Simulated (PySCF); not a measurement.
Isomers of C3H2ClNSe.

All values: CAM-B3LYP/def2-SVPD (PySCF) at PBE0-D3(BJ)/def2-SVP geometries, gas phase, one conformer each. Core orbitals are frozen in the response; Δα² is half the sum of the squared differences of the principal polarisabilities. The calculation is non-relativistic, for selenium too.

**Question.** Rank by dipole moment, highest first.
A. `Clc1cnc[se]1`
B. `ClC1=N[Se]C=C1`
C. `Clc1c[se]cn1`
D. `ClC1=C[Se]N=C1`

**Answer.** B (3.33 D), C (2.93 D), D (1.64 D), A (1.38 D).

All values together:

```
      SMILES  μ (D)  HOMO (eV)  LUMO (eV)  α (Å³)  Δα (Å³)  ΔSCF removal energy (eV)
Clc1cn[se]c1   1.64      -8.45      -0.51   11.59     7.36                      9.29
Clc1c[se]cn1   2.93      -8.40      -0.39   11.62     7.04                      9.20
Clc1cc[se]n1   3.33      -8.53      -0.46   11.69     7.52                      9.37
Clc1cnc[se]1   1.38      -8.51      -0.36   11.54     6.22                      9.25
```

Time and hardware: 4 timed runs behind this (TDDFT CAM-B3LYP/def2-SVPD; inputs of 8 atoms) needed 69 s to 1.9 min of wall time each, on one thread (processor not recorded).
